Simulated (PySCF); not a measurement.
# Continuum solvent and chemical shifts

Geometry:
```
atom   x (Å)   y (Å)   z (Å)
  O1   2.471  -1.195  -0.808
  B2   1.902  -0.019  -0.432
  O3   2.715   1.064  -0.261
  C4   0.346   0.021  -0.217
  C5  -0.409  -1.154  -0.361
  C6  -1.789  -1.150  -0.177
  C7  -2.446   0.035   0.155
  C8  -1.717   1.214   0.301
  C9  -0.336   1.200   0.115
 H10   3.426  -1.107  -0.907
 H11   2.248   1.854   0.022
 H12   0.107  -2.081  -0.622
 H13  -2.359  -2.076  -0.293
 H14  -3.529   0.040   0.299
 H15  -2.226   2.146   0.559
 H16   0.211   2.142   0.233
```

GIAO PBE0/pcSseg-1 in PySCF 2.14 on one PBE0-D3(BJ)/def2-SVP conformer, non-relativistic, equivalent nuclei averaged. Solvents enter as an IEF-PCM continuum (cyclohexane with ε = 2.0, chloroform with ε = 4.7, dichloromethane with ε = 8.9) around the gas-phase geometry. Shifts are referred to BF3·OEt2, TMS computed in the same medium.

Gas phase, δ in ppm: B2 26.9, C5/C9 139.2, C7 137.1, C4 134.5, C6/C8 133.3, H12/H16 7.84, H14 7.56, H13/H15 7.51, H10/H11 4.29. Dipole moment 1.28 D.

Problem. How does each δ change in the continuum?

Solution. 
```tsv
atoms	environment	Δδ, cyclohexane	Δδ, chloroform	Δδ, dichloromethane
B2	boron bonded to C, 2 O	+0.3	+0.6	+0.7
C5/C9	aromatic CH	+0.6	+1.1	+1.3
C7	aromatic CH	+0.8	+1.5	+1.8
C4	substituted aromatic carbon	+0.3	+0.6	+0.7
C6/C8	aromatic CH	+0.6	+1.2	+1.4
H12/H16	hydrogen on an aromatic CH	+0.08	+0.14	+0.18
H14	hydrogen on an aromatic CH	+0.09	+0.18	+0.22
H13/H15	hydrogen on an aromatic CH	+0.09	+0.17	+0.20
H10/H11	hydrogen on an oxygen bonded to B	+0.30	+0.56	+0.68
```

Changes are relative to the gas phase. The dipole moment becomes 1.48 D in cyclohexane, 1.69 D in chloroform, 1.79 D in dichloromethane.

Problem. Which nuclei move most (in ppm), and what does the model miss?

Solution. C7 (aromatic CH, +1.8 ppm) in dichloromethane. A continuum only polarises the solute; specific hydrogen bonds, the anisotropy of aromatic solvents and changes of geometry or conformer are outside it.

Run times: 4 timed runs behind this (PBE0/pcSseg-1 NMR shielding; inputs of 16 atoms) needed 23 to 56 s of wall time each, on one thread (processor not recorded).
